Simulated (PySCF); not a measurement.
Identify the unknown among the candidates.

All candidates are C4H8FN3Si.

| technique | computed result |
| --- | --- |
| Rotational structure | rotational constants A, B, C: 2.877, 0.864, 0.706 GHz [GFN2-xTB] |
| 1H NMR | chemical shifts (computed TMS as zero) by class: 7.56 (1 H), 5.42 (1 H), 0.68 (6 H) ppm [GIAO PBE0/pcSseg-1] |
| NMR, other nuclei | isotropic shieldings of nuclei other than C and H, by class: -116 (1 N), -75 (1 N), 3 (1 N), 328 (1 F), 348 (1 Si) ppm [GIAO PBE0/pcSseg-1] |
| 13C NMR | chemical shifts (computed TMS as zero) by class: 174.6 (1 C), 126.7 (1 C), -1.7 (2 C) ppm [GIAO PBE0/pcSseg-1] |
| Dipole | 2.17 D [PBE0/pcSseg-1] |

Electronic properties: PySCF, gas phase, density fitting. Levels stand in brackets. Isolated species at its GFN2-xTB geometry (one conformer only). NMR classes are plain means over equivalent atoms (diastereotopic ones count apart unless rotation or inversion swaps them), as if these changed places fast.

Question: Which candidate is it?
A. `Cc1c(F)cnn1[SiH2]N`
B. `C[SiH](C)n1ncc(F)n1`
C. `CN[SiH2]n1cncc1F`
D. `N#C[Si@@H]1NC[C@H](CF)N1`

Answer: B. It is `C[SiH](C)n1ncc(F)n1`. Numbering: `[CH3:1][SiH:2]([CH3:3])[n:4]1[n:5][cH:6][c:7]([F:8])[n:9]1`. Its formula, C4H8FN3Si, gives 3 degrees of unsaturation: 1 ring and 2 π bonds in the structure found (Kekulé form). 4 carbons fall into 3 classes; from least to most shielded: aromatic C–F carbon [C7] (174.6 ppm), aromatic CH next to a ring nitrogen [C6] (126.7 ppm), Si-methyl carbon [C1/C3] (-1.7 ppm, 2 C). Hydrogen classes from least to most shielded: 1 H on an aromatic CH next to a ring nitrogen, C6 (7.56 ppm), 1 H on an SiH silicon, Si2 (5.42 ppm), 6 H on 2 Si-methyl carbons, C1/C3 (0.68 ppm, a mean of values up to 1.1 ppm apart in this geometry). The other shieldings belong to: -116 ppm, pyridine-type nitrogen [N5]; -75 ppm, pyridine-type nitrogen [N9]; 3 ppm, pyrrole-type nitrogen [N4]; 328 ppm, aryl fluorine [F8]; 348 ppm, SiH silicon [Si2]. The optimised geometry has point group C1 and is an asymmetric top.

The others, at the same levels:
- `Cc1c(F)cnn1[SiH2]N` fails: it has 4 carbon classes against 3; its computed 13C shifts are 159.7 (1 C), 134.8 (1 C), 133.5 (1 C), 8.7 (1 C) ppm, 1H shifts are 7.66 (1 H), 5.68 (2 H), 2.43 (3 H), 1.36 (2 H) ppm and dipole moment is 2.51 D (against 2.17 D).
- `CN[SiH2]n1cncc1F` fails: it has 4 carbon classes against 3; its computed 13C shifts are 159.4 (1 C), 132.3 (1 C), 112.8 (1 C), 29.4 (1 C) ppm, 1H shifts are 6.89 (1 H), 6.76 (1 H), 5.48 (2 H), 2.82 (3 H), 0.12 (1 H) ppm and dipole moment is 4.17 D (against 2.17 D).
- `N#C[Si@@H]1NC[C@H](CF)N1` fails: it has 4 carbon classes against 3; its computed 13C shifts are 126.6 (1 C), 92.2 (1 C), 58.4 (1 C), 47.3 (1 C) ppm, 1H shifts are 5.21 (1 H), 4.87 (1 H), 4.58 (1 H), 3.68 (1 H), 3.49 (1 H), 3.06 (1 H), 1.74 (1 H), 0.35 (1 H) ppm and rotational constant A is 1.903 GHz (against 2.877 GHz).

Each candidate is one conformer, not necessarily the lowest. The conformers computed, where there is a choice (atom-mapped SMILES and torsion angles):
- `[CH3:1][SiH:2]([CH3:3])[n:4]1[n:5][cH:6][c:7]([F:8])[n:9]1`: C1–Si2–N4–N5 -49°
- `[CH3:1][c:2]1[c:3]([F:4])[cH:5][n:6][n:7]1[SiH2:8][NH2:9]`: N6–N7–Si8–N9 -14°, H–N9–Si8–N7 164°, H–N9–Si8–N7 18°
- `[CH3:1][NH:2][SiH2:3][n:4]1[cH:5][n:6][cH:7][c:8]1[F:9]`: C1–N2–Si3–N4 -178°, N2–Si3–N4–C5 64°

The conformers of `N#C[Si@@H]1NC[C@H](CF)N1` aren't listed.

Cost: 4 timed runs behind this (PBE0/pcSseg-1 NMR shielding; inputs of 17 atoms) took 33 to 92 s of wall time each, on one thread of various Arm Neoverse and Intel Xeon processors (where recorded). Some hosts were shared, so the times are rough.
